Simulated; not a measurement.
Reactions of C₂H₄ClF (`FCCCl`).

Program: an electronic-structure code. Geometries: PBE0-D4/def2-TZVP. ΔE: electronic, gas phase. CCSD(T)/CBS is the MP2 limit (def2-TZVPP, def2-QZVPP) plus CCSD(T) − MP2 in def2-TZVPP, frozen cores. Small cases extrapolate CCSD(T) itself. Functionals use def2-TZVPP. Each species was taken in one conformer, which may not be the lowest.

```tsv
reaction	ωB97X-V (kJ/mol)	CCSD(T)/CBS(def2) (kJ/mol)
`FCCCl` + CH₃OH → `COCCCl` + H–F	-6	-15
`FCCCl` + `BCS` → `BCSCF` + `CCl`	1	2
`FCCCl` + HCl → `ClCCCl` + H–F	-15	-28
`FCCCl` + `CCO` → `CCOCCF` + HCl	6	9
`FCCCl` + `CN[SiH3]` → `CN([SiH3])CF` + `CCl`	-7	-3
`FCCCl` + `C#CC` → `C#CCCCl` + `CF`	14	11
`FCCCl` + H–F → `FCCF` + HCl	15	28
```

Largest T1 diagnostic: 0.011, for `C#CC`.

Extrapolated directly: `FCCCl` + HCl → `ClCCCl` + H–F.

Wall times of runs on species here: PBE0-D4/def2-TZVP vibrational analysis (11 runs), 1.2 s to 2.9 min each. They ran on 2 to 8 threads of Arm Neoverse V1 or Arm Neoverse V2 (where recorded). Some shared hosts; development build.
